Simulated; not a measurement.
All-electron atom: Kr V in [Ar] 3d8 4s2 4p2 5p2 (not the ground configuration).

Method: scalar-relativistic Kohn-Sham, XLYP, spin-polarised, spherical densities, finite nucleus; open shells are filled with parallel spins first; Fermi nuclear charge, rms radius 4.1884 fm; computed with a radial shooting solver on a logarithmic mesh with Libxc functionals.

Energy parts (eV):
| part | energy |
|---|---|
| total | -75560.258 |
| kinetic | 77308.926 |
| electron-nucleus | -179152.578 |
| Hartree | 28826.611 |
| exchange-correlation | -2543.217 |

Orbitals (lengths in bohr, moments of r in powers of bohr; r(max) is where P^2 peaks; r(90%) holds 90 % of the orbital's charge):
orbital  occ.  eigenvalue (eV)  r(90%)   r(max)     <r^2>      <r>
1s up       1        -14276.51  0.0742  0.02708  0.002318  0.04149
1s down     1        -14276.13  0.0742  0.02708  0.002318  0.04148
2s up       1        -1981.251   0.284   0.1543   0.03969   0.1835
2s down     1        -1978.595   0.283   0.1542   0.03963   0.1834
2p up       3        -1765.210   0.261   0.1234   0.03135   0.1601
2p down     3        -1763.027   0.261   0.1234   0.03130   0.1600
3s up       1        -368.5358   0.770   0.4623    0.3101   0.5200
3s down     1        -364.5010   0.771   0.4629    0.3111   0.5209
3p up       3        -299.4367   0.797   0.4568    0.3222   0.5258
3p down     3        -295.3646   0.799   0.4576    0.3235   0.5269
3d up       5        -185.9723   0.838   0.3988    0.3275   0.5203
3d down     3        -181.6116   0.841   0.4002    0.3300   0.5222
4s up       1         -93.8997    1.88    1.195     1.913    1.304
4s down     1         -90.3949    1.90    1.197     1.951    1.316
4p up       2         -74.9766    2.07    1.286     2.284    1.420
4p down     0         -71.7162    2.10    1.294     2.351    1.440
4d up       0         -47.0172    2.60    1.518     3.462    1.736
4d down     0         -44.3936    2.63    1.558     3.588    1.770
4f up       0         -24.3284    3.84    2.163     7.365    2.529
5s up       0         -36.5741    3.87    2.671     8.507    2.766
5p up       2         -30.6626    4.27    2.936     10.32    3.041
6p up       0         -15.8689    7.42    5.468     32.09    5.372

The highest occupied level is 5p up at -30.663 eV. The configuration is held as typed, so some empty levels lie below it. Summed over all electrons, <r^2> = 34.52 bohr^2, which gives a Langevin (diamagnetic) susceptibility term of -27.3 x 10^-6 cm^3/mol.

The run behind this took 0.25 s (wall time) on one thread (processor not recorded).
